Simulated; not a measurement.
Someone proposes this structure and relaxes it. [disilazane]+ (intended: bonds 1 H–N, 6 H–Si, 2 N–Si), torsions set: Si1-N2-Si3-H8 = 0 deg, H4-Si1-N2-Si3 = 120 deg.

```xyz
10

Si     1.4148     0.3216     0.6074
N     -0.0195     0.4930    -0.3465
Si    -1.4423    -0.4920    -0.3900
H      2.5091     0.1764    -0.3530
H      1.5373     1.5329     1.4139
H      1.3586    -0.8552     1.4841
H      0.1042     1.0643    -1.1667
H     -1.3599    -1.6240     0.5418
H     -1.5365    -0.9835    -1.7650
H     -2.5661     0.3666    -0.0262
```
Charge +1, spin multiplicity 2.

Level of theory: PBE0/def2-TZVP, unrestricted as run.

After 11 energy evaluations the energy has fallen by 30.70 kJ/mol and the intended bonds are there. The end point (C2v): probably a shallow saddle point (48i cm⁻¹; another run reaches a lower structure with the same bonds). The set torsions now read 0, 122°. The lowest imaginary mode moves mainly H5, H9, H4, H10, H6. The symmetry of the start probably held the run here.
Displaced along the imaginary mode, the structure relaxes by a further 0.24 kJ/mol and now the bonds are those of the previous point (now against before: another conformation, H–Si–N–Si torsions 16/103/140° against 0/121/122°). The end point (C2): minimum. The set torsions now read -16, 103°.

Final geometry:
```xyz
10

Si     1.4684     0.3295     0.6803
N      0.0029     0.4583    -0.3824
Si    -1.4703    -0.5990    -0.4552
H      2.4483    -0.2492    -0.2781
H      1.7872     1.7189     1.0662
H      1.0807    -0.5846     1.7682
H      0.0087     1.2432    -1.0391
H     -1.0971    -1.8354     0.2531
H     -1.7806    -0.7287    -1.8932
H     -2.4483     0.2488     0.2784
```

At the end point <S²> = 0.76. Bonds are judged by distance (1.2 times the sum of covalent radii, 1.32 for bridging hydrogen, 1.5 where pieces are held stiffly; atoms across a flat four-ring of two O, N, S or halogen bridges, and doubly bridged s-block atoms, are not joined).
